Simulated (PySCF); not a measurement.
Isotope clusters of molecular radical cations, worked from isotope masses and abundances (centroid m/z, relative intensity):

1. 139.9675 (100.0), 140.9678 (12.4), 141.9646 (39.2), 142.9649 (4.5), 143.9617 (2.4)
2. 182.0358 (100.0), 183.0357 (18.4), 184.0332 (11.7), 185.0332 (1.5), 186.0308 (0.4)
3. 140.0110 (100.0), 141.0126 (12.5), 142.0078 (8.5), 143.0095 (0.8)
4. 189.9170 (100.0), 190.9181 (8.4), 191.9140 (99.6), 192.9152 (8.2), 193.9111 (34.3), 194.9123 (2.7), 195.9083 (4.4), 196.9096 (0.3)

Lines and terms under 0.3 % are left out. Candidates, as SMILES:
A. `O=CC[SiH2]C(Cl)(Cl)Cl`
B. `C#CC(=C=S)[SiH2]CC`
C. `CN[SiH](NC)[Si](O)(O)[SiH3]`
D. `C=C[Si@@H](Cl)[SiH2]F`

Task: Match clusters and compounds, and give each formula.

Result: 
1 = D, C2H6ClFSi2, monoisotopic mass of the neutral 139.9681 u; relative to that species, one 29Si gives 10.2 % at +1, one 13C gives 2.2 % at +1, one 37Cl gives 32.0 % at +2 and one 30Si gives 6.7 % at +2.
2 = C, C2H14N2O2Si3, monoisotopic mass of the neutral 182.0363 u; relative to that species, one 29Si gives 15.2 % at +1, one 13C gives 2.2 % at +1, one 15N gives 0.7 % at +1, one 30Si gives 10.0 % at +2 and one 18O gives 0.4 % at +2.
3 = B, C6H8SSi, monoisotopic mass of the neutral 140.0116 u; relative to that species, one 13C gives 6.5 % at +1, one 29Si gives 5.1 % at +1, one 33S gives 0.8 % at +1, one 34S gives 4.5 % at +2 and one 30Si gives 3.3 % at +2.
4 = A, C3H5Cl3OSi, monoisotopic mass of the neutral 189.9175 u; relative to that species, one 29Si gives 5.1 % at +1, one 13C gives 3.2 % at +1, one 37Cl gives 95.9 % at +2 and one 30Si gives 3.3 % at +2.

Task: What is the mean mass of the whole cluster 2, and how does it compare with the molar mass?

Result: 182.401 u over all lines, faint ones too (the ion lacks one electron, 0.0005 u); standard atomic weights give 182.401 g/mol for C2H14N2O2Si3.

Task: Give the exact less the nominal mass of each, in mDa.

Result: C3H5Cl3OSi -82.5, C6H8SSi +11.6, C2H14N2O2Si3 +36.3, C2H6ClFSi2 -31.9 (neutral, monoisotopic).

Abundances used (%; other tables differ somewhat): 12C 98.93, 13C 1.07; 28Si 92.2297, 29Si 4.6832, 30Si 3.0872; 35Cl 75.78, 37Cl 24.22; 1H 99.9885, 2H 0.0115; 14N 99.632, 15N 0.368; 16O 99.757, 17O 0.038, 18O 0.205; 32S 94.93, 33S 0.76, 34S 4.29, 36S 0.02.

Isomers would give the same cluster, so the cluster fixes the formula at best.

Masses and patterns are calculated from tabulated isotope masses and abundances.

Run times: 4 timed runs behind this (inputs of 12 to 23 atoms) needed 32 s to 2.2 min of wall time each, on one thread of Arm Neoverse N1. The hosts were shared with other jobs, which can slow a run.
